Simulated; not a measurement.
Which is lower?

The two ends of one reaction step of CH10O2Si2, singlet (PBE0-D4/def2-TZVP).

A:

```xyz
15
angstrom
Si -0.2253 -0.2983 -0.3619
H 0.9801 -0.8457 -1.0325
O -1.3667 -0.0435 -1.5258
Si -1.6879 0.6752 -2.9504
H 0.0595 1.0178 0.2680
H -0.8361 -1.2473 0.5931
H 2.4151 -0.3408 1.3028
O 1.6008 -0.7782 1.5623
C 1.2041 -0.2940 2.8297
H -3.0429 0.2651 -3.3957
H -1.6481 2.1567 -2.8117
H -0.6914 0.2720 -3.9801
H 1.0039 0.7831 2.8129
H 1.9534 -0.5103 3.5982
H 0.2813 -0.8117 3.0911
```

B:

Si1  (-1.258, -0.015, 0.782)
H2  (2.827, -0.200, -1.317)
O3  (-1.675, 0.012, -0.784)
Si4  (-1.115, 0.264, -2.304)
H5  (-1.587, 1.284, 1.428)
H6  (-1.995, -1.117, 1.449)
H7  (2.207, -0.243, -0.902)
O8  (0.359, -0.264, 0.853)
C9  (1.116, -0.198, 2.039)
H10  (-2.289, 0.428, -3.195)
H11  (-0.279, 1.491, -2.353)
H12  (-0.309, -0.898, -2.753)
H13  (0.943, 0.742, 2.576)
H14  (2.173, -0.253, 1.773)
H15  (0.882, -1.033, 2.708)
(Å)

Basis: def2-TZVPP; cores frozen in the correlated methods. B3LYP uses VWN-RPA correlation.

Problem. Which structure is lower at CCSD(T), and by how much? (To be estimated.)

Solution. By the calculation: B, by 76.3 kJ/mol (electronic energy, against the other). By their contacts, A is a complex of Si₂H₆O ([SiH3][O][SiH3]) + CH₄O ([CH3][OH]) and B is a complex of CH₈O₂Si₂ ([CH3][O][SiH2][O][SiH3]) + H₂.

All methods give the same order:

```tsv
method	E(B) − E(A) (kJ/mol)
SPW92	-62.7
PBE-D4	-69.2
BLYP-D4	-79.4
r2SCAN-D4	-78.4
B97M-V	-76.5
PBE0-D4	-70.4
B3LYP-D4	-79.1
r2SCAN0-D4	-77.5
BHLYP-D4	-80.5
CAM-B3LYP-D4	-78.5
wB97X-V	-74.7
wB97M-V	-74.7
B2PLYP	-78.3
PBE-QIDH	-74.5
RPA on PBE	-74.5
HF	-81.2
MP2	-82.4
CCSD	-75.6
CCSD(T)	-76.3
```

The T1 diagnostic stays at or below 0.011.

Labels in which every atom is bracketed show which atoms are joined, not bond orders.

For scale, one of the runs: CCSD(T)/def2-TZVPP, 317 basis functions, launched by `dft run in.yaml --threads 8 --pin off --events-out ev --progress --plain --max-ram 19148MiB`. The run took 3.7 min on 8 CPU threads of an Arm Neoverse V2 (shared host), with 12 GiB of host memory at its peak.
